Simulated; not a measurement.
Start from `OCCCCl` and change one atom or group to get `OCC[SiH2]Cl`.

PBE0-D4/def2-TZVP geometries, multiplicity 1. Each molecule was computed in one conformer, which needn't be the lowest.

```json
{"property": "HOMO–LUMO gap (ωB97M-V/def2-TZVPP) / eV", "`OCCCCl`": "12.83"}
{"property": "HOMO energy (ωB97M-V/def2-TZVPP) / eV", "`OCCCCl`": "-10.36"}
{"property": "size of the dipole moment (PBE/def2-TZVPP) / D", "`OCCCCl`": "1.43"}
{"property": "HOMO–LUMO gap (PBE0/def2-TZVPP) / eV", "`OCCCCl`": "8.80"}
{"property": "HOMO energy (PBE0/def2-TZVPP) / eV", "`OCCCCl`": "-7.94"}
{"property": "HOMO energy (PBE/def2-TZVPP) / eV", "`OCCCCl`": "-6.27"}
```

(1) Give the same properties after the change, and the shifts. (An estimate is asked.)

Results:

(1) The calculation gave: 
| property | `OCC[SiH2]Cl` | shift |
| --- | --- | --- |
| HOMO–LUMO gap (ωB97M-V/def2-TZVPP) / eV | 12.37 | -0.46 |
| HOMO energy (ωB97M-V/def2-TZVPP) / eV | -10.35 | 0.01 |
| size of the dipole moment (PBE/def2-TZVPP) / D | 1.27 | -0.16 |
| HOMO–LUMO gap (PBE0/def2-TZVPP) / eV | 8.26 | -0.54 |
| HOMO energy (PBE0/def2-TZVPP) / eV | -7.98 | -0.04 |
| HOMO energy (PBE/def2-TZVPP) / eV | -6.35 | -0.08 |

Dipoles are sizes alone; their direction can turn.

Positive LUMOs are unbound, so they and the gaps depend on the basis.

Wall-clock times of runs on species here (12 atoms): PBE0-D4/def2-TZVPP single point (2 runs), 2.9 to 3.6 s each; wB97M-V/def2-TZVPP single point (2 runs), 11 to 14 s each; B97M-V/def2-TZVPP single point, 15 s; PBE0-D4/def2-TZVP relaxation (2 runs), 18 to 22 s each; PBE0-D4/def2-TZVP vibrational analysis, 3.6 min. They ran on 4 threads of Arm Neoverse V1 (where recorded). Some hosts were shared, and the program was a development build.
